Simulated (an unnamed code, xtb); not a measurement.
One start relaxed at several levels (xtb for GFN2-xTB, else the unnamed code in def2-TZVP; the unnamed code runs restricted): C2H10OSi2 (intended: SMILES OC[SiH2]C[SiH3]), every atom displaced at random, sigma 0.10 A.

```xyz
15

O      0.5214    -2.2988     1.9239
C     -0.1675    -1.3913     1.0276
Si     0.8085     0.2226     1.0135
C     -0.5340     1.3202    -0.2289
Si    -0.2580     0.8431    -2.1779
H      0.1318    -1.8381     2.8888
H     -0.1186    -1.9180    -0.0028
H     -1.1336    -1.5285     1.2562
H      0.5334     1.0408     1.9721
H      2.0366     0.1659     0.3679
H     -1.3022     1.5148    -0.0241
H      0.0199     2.3494    -0.2471
H      1.1965     0.5998    -2.5109
H     -0.8508    -0.5955    -2.2077
H     -0.8835     1.5134    -3.0506
```
Charge 0, spin multiplicity 1.

Bonds are judged by distance (1.2 times the sum of covalent radii, 1.32 for bridging hydrogen, 1.5 where pieces are held stiffly; atoms across a flat four-ring of two O, N, S or halogen bridges, and doubly bridged s-block atoms, are not joined).

```csv
level,first stationary point,lowering from it (kcal/mol),final structure,point group,C–O bonds (Å),C–Si bonds (Å),C–H bonds (Å),lowest mode (cm⁻¹),"rough cost (core-s, shared machine)"
GFN2-xTB,minimum,0.0,same bonds,C1,1.423,1.897 to 1.911,1.090 to 1.099,47,-
PBE,minimum,0.0,same bonds,C1,1.440,1.885 to 1.905,1.101 to 1.108,43,300
PBE0,minimum,0.0,same bonds,C1,1.422,1.873 to 1.893,1.093 to 1.101,43,600
```

GFN2-xTB: A different start, with the positions of the O atom and the C atom between the two Si exchanged, ends 19.6 kcal/mol lower at this level (C2H6OSi + H4Si, closest contact H···H 2.66 Å; C1).
